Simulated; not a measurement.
Consider the ligand exchange at the In–S bond: `[CH3][In]([NH2])[SH]` + CH₃OH → `C[O][In]([CH3])[NH2]` + H₂S.

Calculated with an electronic-structure code (gas phase, PBE0-D4/def2-TZVP geometries, no zero-point term in ΔE). CCSD(T)/CBS adds triple-zeta CCSD(T) − MP2 to the extrapolated MP2 energy (def2 sets, frozen cores). This one scheme is used for every species. def2 core potentials past Kr. For In outer-core shells are correlated without core-valence functions, which leaves a few kJ/mol of doubt a bond. One conformer a species, not always the lowest.

```json
{"species": "`[CH3][In]([NH2])[SH]`", "CCSD(T)/CBS(def2) energy (Eh)": "-684.00330"}
{"species": "CH₃OH", "CCSD(T)/CBS(def2) energy (Eh)": "-115.61712"}
{"species": "`C[O][In]([CH3])[NH2]`", "CCSD(T)/CBS(def2) energy (Eh)": "-400.62362"}
{"species": "H₂S", "CCSD(T)/CBS(def2) energy (Eh)": "-398.97279"}
```

Q: Work out ΔE.

A: ΔE = (-400.62362) + (-398.97279) − (-684.00330) − (-115.61712) = 0.02401 Eh = +63.0 kJ/mol.

Largest T1 diagnostic among the species: 0.015.

At CCSD(T), def2-SVP lies −4.7 kJ/mol from the extrapolated value and def2-TZVPP +0.5 kJ/mol. Leaving LDA and LC-ωPBE aside and taking each functional with its dispersion term where it has one, the values, not all of them listed here, spread over 17.1 kJ/mol, from BLYP-D4 to HSE06-D4. From BLYP to BHLYP (50 % exact exchange), in def2-TZVPP and without D4, ΔE moves by +10.9 kJ/mol.

Wall-clock times of runs on species here: PBE0-D4/def2-TZVP vibrational analysis (4 runs), 2.9 s to 2.6 min each. They ran on 2 to 4 threads of AMD EPYC 7R13 or Intel Xeon 6975P-C (where recorded), plus one NVIDIA H100 GPU for one of the runs. Some shared hosts and GPUs; development build.
